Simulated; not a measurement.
Cost and result for the atomization energy of CH$_{8}$AlNOSi (`C[O][Al]([NH2])[SiH3]`) (13 atoms, 12 bonds).

```xyz
13

C    -1.727   -0.233   -1.584
O    -0.712   -0.945   -0.945
Al    0.461   -0.564    0.209
N     1.543   -1.863    0.706
Si    0.645    1.689    1.141
H    -1.777    0.817   -1.263
H    -1.573   -0.243   -2.669
H    -2.700   -0.691   -1.379
H     1.514   -2.808    0.357
H     2.280   -1.759    1.383
H     1.747    1.792    2.140
H     0.912    2.703    0.080
H    -0.614    2.105    1.826
```

Charge 0, multiplicity 1. All single points use the PBE0-D4/def2-TZVP geometry. It is one conformer, not always the lowest. Program: an electronic-structure code. All runs use 4 threads of an Arm Neoverse V1 on a shared host. Times are those of one run each, without the atoms' runs, and a repeat can differ threefold. Electronic energies, without spin–orbit coupling; frozen cores. CCSD(T)/CBS adds CCSD(T) − MP2 in def2-TZVPP to the MP2 limit, and its time is that of the two runs behind it. T1 = 0.013. B3LYP takes the VWN-RPA correlation (the form of Gaussian; ORCA's B3LYP/G).

CCSD(T)/CBS is a level of theory with its own doubt, some kJ/mol a heavy atom from the limit and from the frozen cores, so smaller differences don't rank the functionals.

```csv
level,functions,wall time,atomization (kcal/mol),difference from CCSD(T)/CBS,per bond
PBE-D4/def2-TZVPP (with forces),289,3.3 s,1072.9,5.4,0.5
PBE0-D4/def2-TZVPP,289,4.1 s,1056.9,-10.6,-0.9
r2SCAN-D4/def2-TZVPP (with forces),289,6.5 s,1064.6,-2.9,-0.2
B3LYP-D4/def2-TZVPP (with forces),289,6.5 s,1066.0,-1.5,-0.1
B2PLYP/def2-TZVPP,289,7.5 s,1053.3,-14.2,-1.2
ωB97X-V/def2-TZVPP,289,11 s,1070.6,3.1,0.3
ωB97M-V/def2-TZVPP (with forces),289,15 s,1066.9,-0.6,0.0
MP2/def2-QZVPP,551,31 s,1063.9,-3.6,-0.3
CCSD(T)/def2-TZVPP,289,4.2 min,1037.6,-29.9,-2.5
CCSD(T)/CBS(def2),–,4.7 min,1067.5,0.0,0.0
```

From PBE to PBE0 (25 % exact exchange), in def2-TZVPP and without D4, the atomization energy moves by −15.3 kcal/mol: exact exchange takes away binding that semilocal exchange gives to molecules. The D4 term adds +9.1 kcal/mol with B3LYP and +4.9 kcal/mol with PBE0; it sums over pairs of atoms, weighted by their polarisabilities, and B3LYP, whose exchange is more repulsive, gets the larger term. In def2-TZVPP, CCSD(T) changes the Hartree–Fock value by +265.8 kcal/mol (the triples alone add +13.3 kcal/mol) and MP2 changes it by +274.2 kcal/mol; breaking electron pairs costs correlation energy, which Hartree–Fock lacks.
